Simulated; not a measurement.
# One step, two centres

1,2-elimination, with the central atom changed down its group and all else kept; in the first member these bonds form or tighten: H–N; these break or loosen: B–N, C–H.

Gas-phase electronic energies, without zero-point energy, by CCSD(T) at an estimated basis limit (MP2 extrapolated from triple and quadruple zeta, plus CCSD(T) − MP2 in triple zeta); the program, def2-TZVPP and QZVPP, frozen cores, on PBE0-D4/def2-TZVP structures. Extrapolation: Hartree–Fock as exp(−7.88 √X), correlation as X^−2.97. All energies, in kcal/mol, count from the reactant; the end structure is reached by relaxing down from the saddle. Brackets give SMILES, or, where every atom is bracketed, only which atoms are joined. Steps whose reference was doubtful or whose search ended elsewhere are left out.

| reactants | products | saddle | end structure | saddle by PBE0-D4/TZ |
| --- | --- | --- | --- | --- |
| CH₅BClN ([CH3][B]([NH2])[Cl]) | CH₂BCl ([CH2][B][Cl]) + NH₃, still joined by a dative B–N bond | ? | 49.51 | 77.58 |
| CH₅AlClN ([CH3][Al]([NH2])[Cl]) | CH₂AlCl ([CH2][Al][Cl]) + NH₃, still joined by a dative Al–N bond | 75.18 | 57.89 | 71.35 |

Question: What is the height of the saddle for CH₅BClN ([CH3][B]([NH2])[Cl])? (An estimate is asked for; the value comes from the calculation.)

Answer: The calculation gives: 80.84 kcal/mol relative to the reactant, the higher of the two.

Question: How do the PBE0-D4 saddles lie against the coupled-cluster estimate?

Answer: Both lower, by 3.26 to 3.83 kcal/mol.

T1 diagnostic: at most 0.012.

For scale, one of the runs: CCSD(T)/def2-TZVPP, 216 basis functions, launched by `dft run in.yaml --threads 4 --pin off --events-out ev --progress --plain --max-ram 9574MiB`. Hardware: 4 CPU threads of an Arm Neoverse V1, shared host. Wall time 47 s; peak host memory 3 GiB.
